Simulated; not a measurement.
The numbers below are computed, except where a source is named.
All-electron atom: Ca IV in [He] 2s2 2p5.75 3s2 3p5 3d0.25 (fractional occupations, a model configuration).

Level of theory: scalar-relativistic Kohn-Sham, PBE, spin-polarised, spherical densities, point nucleus; open shells are filled with parallel spins first (a radial shooting solver on a logarithmic mesh with Libxc functionals).

Energy parts (eV):
part                      energy
total                 -18358.011
kinetic                18485.322
electron-nucleus      -42966.244
Hartree                 7067.470
exchange-correlation    -944.558

Orbitals (lengths in bohr, moments of r in powers of bohr; r(max) is where P^2 peaks):
orbital  occ.  eigenvalue (eV)   <1/r>      <r^4>   r(max)
1s up       1        -3999.794   19.74  0.0001625  0.05028
1s down     1        -3998.841   19.74  0.0001623  0.05028
2s up       1        -458.3465   4.071    0.04275   0.2989
2s down     1        -456.8847   4.068    0.04277   0.2990
2p up       3        -379.8086   3.975    0.03543   0.2453
2p down  2.75        -378.0716   3.972    0.03550   0.2456
3s up       1         -81.6115   1.260      3.161   0.9718
3s down     1         -79.7787   1.256      3.228   0.9732
3p up       3         -61.7869   1.149      4.488    1.011
3p down     2         -60.0293   1.143      4.647    1.013
3d up    0.25         -32.4896  0.9006      11.46    1.062
3d down     0         -31.0317  0.8884      12.50    1.071

The highest occupied level is 3d up at -32.490 eV. Summed over all electrons, <r^2> = 12.76 bohr^2, which gives a Langevin (diamagnetic) susceptibility term of -10.1 x 10^-6 cm^3/mol. Spin moment in Bohr magnetons: 1.5.

Timing: the calculation behind this took 0.19 s (wall time) on one thread (processor not recorded).
